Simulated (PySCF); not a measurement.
Species: C3H7O3Si (doublet state).
SMILES with atom numbers: `[CH3:1][C@H:2]([SiH:3][OH:4])[C:5](=[O:6])[OH:7]` (hydrogens: H8, H9, H10 on C1; H11 on C2; H12 on Si3; H13 on O4; H14 on O7)

Structure used (GFN2-xTB), in Å, numbered top down from 1:
```xyz
14
C3H7O3Si angstrom
C      0.2556   -1.7287   -0.0338
C      0.2339   -0.3698    0.6555
Si    -1.5538    0.3545    0.8039
O     -2.1573    0.5444   -0.6814
C      0.8154    0.7001   -0.1778
O      0.5582    0.8883   -1.3533
O      1.5727    1.5696    0.5233
H     -0.1757   -1.6536   -1.0295
H     -0.3127   -2.4569    0.5399
H      1.2789   -2.0883   -0.1347
H      0.7408   -0.4008    1.6176
H     -1.5768    1.6124    1.5470
H     -1.5447    0.7369   -1.4049
H      1.8647    2.2913   -0.0541
```

The hyperfine couplings belong to this conformer and change with its torsions.

Computed with PySCF 2.14.0, UKS B3LYP, pcH-1 on C H O Si, non-relativistic, mean-field spin-orbit, GIAO. Geometry: GFN2-xTB, one conformer, isolated molecule. A GFN2-xTB geometry isn't a minimum of the functional, and hyperfine couplings can be far from their values at a DFT geometry, by a factor of two or more for some ions and for spin on atoms past the first row. No stability test was run, so a lower SCF solution isn't excluded.

(1) Predict the first-order ENDOR lines of H12, H13, H11 and H8/H9/H10 under fast tumbling at B = 345.4 mT (X band).

(2) Which pairs are centred on the nuclear Larmor frequency, and which on half the coupling?

## Answers

(1) For S = 1/2 in fast tumbling each set of equivalent nuclei gives two lines, ν± = |νn ± a/2| to first order, with νn = g_N μN B/h and μN/h = 7.62259 MHz/T.

```
   nuclei  isotope     g_N  νn (MHz)  a_iso (MHz)  lower line (MHz)  upper line (MHz)
      H12       1H  5.5857     14.71       136.90             53.74             83.16
      H13       1H  5.5857     14.71        43.54              7.06             36.48
      H11       1H  5.5857     14.71        -2.36             13.53             15.88
H8/H9/H10       1H  5.5857     14.71        -0.90             14.26             15.16
```

(2) Centred on νn, since |a| < 2νn: H11 and H8/H9/H10. Centred on |a|/2 and split by 2νn: H12 and H13.

Means are taken over nuclei equivalent by connectivity, which assumes that they swap fast.

The largest Mulliken spin population is on Si3 (+0.83). The angles at Si3 add up to 331.8°, so it is pyramidal.

On one thread, Arm Neoverse V1 (aarch64), on a shared host, this took 70 s of wall time (grids of density and orbitals included) and 0.94 GiB of memory at its peak.
